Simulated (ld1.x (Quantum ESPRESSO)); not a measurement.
**polonium (Po) RRKJ: all-electron and pseudo phase curves**

Po (Z = 84), norm-conserving RRKJ (Kleinman–Bylander form), made with ld1.x (Quantum ESPRESSO) 7.5 (PBEsol, scalar-relativistic). Core [Xe] 4f14, reference 5d10 6s2 6p4. Waves: 6s (bound): rc 1.70 bohr; 6p (bound): rc 1.90 bohr; 5d (bound): rc 1.95 bohr. Local part: all-electron potential smoothed inside 1.80 bohr (lloc = -2). Core correction: Bessel-smoothed model core inside 1.30 bohr. rho0 = 0.01.

The phase is arctan(r·u′/u) with u = r·R(r), unwrapped; energies in Ry, scanned from -4 to 5 Ry. A pole is an energy at which the radial function vanishes at the test radius. The pseudo phase is shifted by a multiple of π to meet the all-electron one at the reference energy, and phase errors are pseudo minus all-electron; the curves can meet again beyond the range given. Levels narrower than the energy grid can be missing from the lists of poles.

```csv
channel,radius (bohr),reference energy (Ry),"poles, all-electron","poles, pseudo",unbroken range about the reference energy with phases within 0.05 rad,phase error 1 Ry above the reference energy (rad)
s,2.15,-1.25,1.49,"0.91, 2.80",below 0.9,-0.010
p,2.15,-0.42,4.08,2.44,below 0.9,-0.038
d,2.15,-2.44,-2.11,-2.10,below 1.1,+0.004
```

Phases in the p channel:

```tsv
E (Ry)	all-electron	pseudo
-4.00	1.296	1.285
-3.76	1.284	1.273
-3.52	1.270	1.259
-3.28	1.254	1.244
-3.04	1.236	1.226
-2.80	1.216	1.205
-2.56	1.192	1.181
-2.32	1.163	1.152
-2.08	1.128	1.118
-1.84	1.085	1.075
-1.60	1.031	1.021
-1.36	0.960	0.952
-1.12	0.867	0.860
-0.88	0.738	0.733
-0.64	0.556	0.555
-0.40	0.304	0.304
-0.16	-0.019	-0.023
0.08	-0.365	-0.379
0.32	-0.662	-0.689
0.56	-0.883	-0.921
0.80	-1.041	-1.086
1.04	-1.154	-1.206
1.28	-1.237	-1.297
1.52	-1.301	-1.369
1.76	-1.351	-1.428
2.00	-1.391	-1.481
2.24	-1.424	-1.530
2.48	-1.452	-1.581
2.72	-1.476	-1.637
2.96	-1.497	-1.708
3.20	-1.516	-1.813
3.44	-1.533	-2.008
3.68	-1.548	-2.501
3.92	-1.562	-3.535
4.16	-1.575	-4.116
4.40	-1.587	-4.333
4.64	-1.599	-4.440
4.88	-1.610	-4.504
```

Cost: the run behind this took 1.4 s of wall time on one thread (processor not recorded).
